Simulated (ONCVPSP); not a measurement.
Configuration tests for Cr (Z = 24) (ONCV)

* Element: Cr (Z = 24)
* Generator: ONCVPSP 4.0.1
* Type: optimised norm-conserving Vanderbilt (ONCV)
* Functional: Wu-Cohen
* Relativity: scalar-relativistic
* Frozen core: [Ne]
* Valence charge: 14
* Reference configuration: 3s2 3p6 3d5 4s1
* Partial waves: 3s+4s: rc 1.75 bohr, ncon 4, nbas 8, qcut 7.7 1/bohr, 2 projectors; 3p: rc 1.05 bohr, ncon 4, nbas 9, qcut 7.1 1/bohr, 3 projectors, debl 1.2 Ha; 3d: rc 1.75 bohr, ncon 3, nbas 7, qcut 10.8 1/bohr, 2 projectors, debl 3.3 Ha
* Local potential: polynomial inside 0.70 bohr (lpopt 4, dvloc0 2 Ha)
* Core correction: polynomial model core, fcfact 0.6

In the p channel the program set the typed energies aside and used -1.667, 0.250, 1.450 Ha.

Energies are relative to the spin-unpolarised reference configuration 3s2 3p6 3d5 4s1; without spin polarisation the order of configurations can differ from experiment. Not all tests gave a result: 1 of 4 tests not solved or not reliable.

| valence configuration | charge | ΔE all-electron (eV) | error AE − PS (meV) |
| --- | --- | --- | --- |
| 3s2 3p6 3d5 4s0 | +1 | 6.842 | +2.9 |
| 3s2 3p6 3d4 4s0 | +2 | 22.859 | +2.9 |
| 3s2 3p6 3d4 4s2 | 0 | -0.094 | +17 |

Levels in the configuration 3s2 3p6 3d5 4s0:

```json
{"level": "3s", "all-electron (eV)": "-80.729", "pseudo (eV)": "-80.739"}
{"level": "3p", "all-electron (eV)": "-52.340", "pseudo (eV)": "-52.339"}
{"level": "3d", "all-electron (eV)": "-9.831", "pseudo (eV)": "-9.836"}
```

The ONCVPSP run behind this needed 6.8 s on one thread (processor not recorded).
